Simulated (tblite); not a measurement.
C6H13P.
Numbering: `[CH2:1]=[CH:2][PH:3][C:4]([CH3:5])([CH3:6])[CH3:7]` (hydrogens: H8, H9 on C1; H10 on C2; H11 on P3; H12, H13, H14 on C5; H15, H16, H17 on C6; H18, H19, H20 on C7)

Structure used (GFN2-xTB), in Å, numbered top down from 1:
```xyz
20
C6H13P angstrom
C      3.0676    0.2888    0.1681
C      1.9520    0.0106    0.8256
P      0.5046    1.0995    0.9099
C     -0.7859    0.0386    0.0161
C     -1.2188   -1.0883    0.9527
C     -0.2448   -0.5332   -1.2907
C     -1.9720    0.9607   -0.2678
H      3.1611    1.1778   -0.4355
H      3.9332   -0.3537    0.2068
H      1.8910   -0.8723    1.4529
H      0.8444    1.8547   -0.2212
H     -2.0378   -1.6538    0.5095
H     -0.3959   -1.7751    1.1428
H     -1.5572   -0.6842    1.9060
H     -1.0219   -1.1078   -1.7941
H      0.6042   -1.1890   -1.1076
H      0.0766    0.2641   -1.9592
H     -2.3620    1.3776    0.6592
H     -1.6728    1.7852   -0.9135
H     -2.7708    0.4104   -0.7629
```

Method: GFN2-xTB as coded in tblite; computed harmonic values from a numerical Hessian at the method's own geometry, unscaled. Against measured fundamentals such values can be off by several per cent, at times by over 20. Modes of hydrogen on phosphorus can be 10 to 20 % off. One conformer, not necessarily the lowest.

Harmonic wavenumbers (cm⁻¹): 50.4, 75.3, 177.1, 189.5, 227.3, 233.1, 262.8, 275.5, 325.2, 368.2, 384.7, 391.8, 547.0, 614.1, 705.2, 825.2, 854.7, 858.7, 889.7, 959.6, 961.9, 964.9, 1009.1, 1022.0, 1025.7, 1030.9, 1195.4, 1228.1, 1236.0, 1246.3, 1400.2, 1404.3, 1404.4, 1425.0, 1484.9, 1488.4, 1488.6, 1499.3, 1501.7, 1506.5, 1649.1, 2241.5, 3001.1, 3004.3, 3008.9, 3011.2, 3013.8, 3016.9, 3017.5, 3023.2, 3024.0, 3027.7, 3078.2, 3101.5.

A = 3384, B = 1408, C = 1334 MHz; mass 116.075 u (most abundant isotopes); point group C1, symmetry number 1.

Q: Zero-point energy?

A: ½Σν̃ = 37479 cm⁻¹ = 107.16 kcal/mol.

Q: Entropy at 350 K, 1 bar (ideal gas, RRHO, classical rotation)?

A: Translation 40.99, rotation 28.79, vibration 32.94: S = 102.7 cal/(mol K).

Q: And Cp and H(350 K) − H(0)?

A: Cp = 43.49 cal/(mol K), of which vibrations give 35.54 (their classical limit is 54 R = 107.3); H(350 K) − H(0) = 9.02 kcal/mol without the zero-point energy, 6.24 from vibrations.

Q: Blend soft modes into free rotors: weight 1/[1 + (100 cm⁻¹/ν̃)⁴] for the oscillator and the rest for a rotor with moment μB/(μ + B), μ = h/(8π²ν), B = 10⁻⁴⁴ kg m². What vibrational entropy results?

A: 30.80 cal/(mol K) in place of 32.94, which changes −T·S at 350 K by +0.75 kcal/mol.

Q: How do the functions run with temperature in this model?

A: 
| T (K) | S (cal/(mol K)) | Cp (cal/(mol K)) | H − H(0) (kcal/mol) | G − H(0) (kcal/mol) | ln q(vib) |
| --- | --- | --- | --- | --- | --- |
| 150 | 75.3 | 23.9 | 2.28 | -9.02 | 2.53 |
| 250 | 89.8 | 33.6 | 5.16 | -17.30 | 5.05 |
| 298.15 | 96.2 | 38.4 | 6.89 | -21.78 | 6.28 |
| 400 | 108.8 | 48.2 | 11.31 | -32.22 | 8.89 |
| 600 | 131.6 | 64.1 | 22.63 | -56.31 | 13.95 |
| 900 | 160.8 | 80.1 | 44.44 | -100.30 | 21.19 |

q(vib) and H(0) count from the zero-point level.

Q: What must be added to the electronic energy to get the Gibbs energy at 350 K and 1 bar?

A: ZPE + [H(350 K) − H(0)] − T·S = 107.16 + 9.02 − 35.95 = 80.23 kcal/mol.

Q: Which modes carry the vibrational entropy at 350 K?

A: 50.4 cm⁻¹: 5.12; 75.3 cm⁻¹: 4.33; 177.1 cm⁻¹: 2.66; 189.5 cm⁻¹: 2.53; 227.3 cm⁻¹: 2.19; 233.1 cm⁻¹: 2.15 cal/(mol K); the other 48 give 13.96 together.

Hindered rotation and anharmonicity are outside this model. Other conformers, if any are populated, would add a mixing term that is left out. The structure is chiral; the term R ln 2 for an equal mix with its mirror image is left out.

Time and hardware: the GFN2-xTB harmonic vibrations run behind this (20 atoms in its input) took 0.71 s of wall time on one thread of Arm Neoverse V1. The host was shared, so the time is rough.
